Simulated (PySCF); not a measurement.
ClCu, quintet, geometry from GFN2-xTB of the parent state (such geometries of metal compounds can be far from the true shape) (another spin typed on purpose, not shown lowest).

PySCF was given this input:
```python
from pyscf import gto, scf

mol = gto.Mole()
mol.atom = '''
    Cu   -0.00000000   -0.00000000   -0.75781346
    Cl    0.00000000    0.00000000    1.29274060
'''
mol.basis = '6-31g*'
mol.spin = 4
mol.verbose = 4
mol.build()

mf = scf.ROHF(mol)
mf.kernel()
```

**Question.** What is the computed nuclear repulsion energy (HF/6-31G* in PySCF)?

**Answer.** 127.2263 Eh

**Question.** Predict the Mulliken (on the basis functions themselves) charges in atom order from HF/6-31G*.

**Answer.** Cu1 -0.24, Cl2 0.24

**Question.** What dipole moment does HF/6-31G* give?

**Answer.** 3.88 D

**Question.** What total energy does HF/6-31G* give?

**Answer.** -2097.9367 Eh

**Question.** What is the computed number of basis functions (HF/6-31G*)?

**Answer.** 52

These values belong to the state on which the SCF converged, which isn't shown to be the lowest.
